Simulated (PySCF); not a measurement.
GeH2.
Structure used (PBE0-D3(BJ)/def2-SVP), in Å, numbered top down from 1:
```
atom  x, y, z in Å
Ge1    0.0048   -0.0086   -0.7484
H2     1.1334   -0.0182    0.3818
H3    -1.1383    0.0267    0.3666
```

The closed-shell ground state was solved at several levels (PySCF, density fitting, gas phase). The calculation is non-relativistic and has no spin–orbit coupling, an omission that weighs most on germanium.

```tsv
level	basis functions	total energy (Eh)	HOMO (eV)	LUMO (eV)	gap (eV)	dipole (D)
PBE/pcJ-1 (pcSseg-1 on Ge)	61	-2077.6127	-5.91	-3.99	1.92	0.11
PBE0/pcSseg-1 (pcSseg-2 on Ge)	73	-2077.9141	-6.91	-3.07	3.84	0.21
B3LYP/pcSseg-1 (pcSseg-2 on Ge)	73	-2078.2410	-6.77	-3.35	3.42	0.34
PBE/pcSseg-1 (pcSseg-2 on Ge)	73	-2077.8689	-5.90	-3.96	1.94	0.25
```

Question: Estimate the row for B3LYP/def2-SVPD, a basis of 54 functions; the other rows only guide the guess.

Answer: Total energy -2077.9338 Eh, HOMO -6.74 eV, LUMO -3.31 eV, gap 3.43 eV, dipole 0.25 D.

Question: Over all these levels, which gives the widest orbital gap and which the narrowest?

Answer: PBE0/pcSseg-1 (pcSseg-2 on Ge) (global hybrid, 25 % exact exchange) has the widest, 3.84 eV, and PBE/pcJ-1 (pcSseg-1 on Ge) (GGA) the narrowest, 1.92 eV. Functional and basis both differ between the two, so the spread mixes both effects.

Question: In the pcSseg-1 (pcSseg-2 on Ge) basis, how does the gap go with the fixed share of exact exchange?

Answer: PBE (0 %) 1.94 eV; B3LYP (20 %) 3.42 eV; PBE0 (25 %) 3.84 eV. Each rise in the share widens the gap here.

Question: How far do the dipole and the HOMO energy spread over the levels?

Answer: The dipole runs from 0.11 to 0.34 D (mean 0.23 D) and the HOMO from -6.91 to -5.90 eV.

Wall-clock times with 3 atoms in the input: B3LYP/pcSseg-1 Ge:pcSseg-2 NMR shielding, 0.8 s; PBE/pcJ-1 Ge:pcSseg-1 indirect spin-spin coupling, 1 s; PBE/pcSseg-1 Ge:pcSseg-2 NMR shielding, 1.4 s; TDDFT B3LYP/def2-SVPD, 1.6 s; PBE0/pcSseg-1 Ge:pcSseg-2 NMR shielding, 1.9 s. They ran on one thread (processor not recorded). This isn't a like-for-like benchmark.
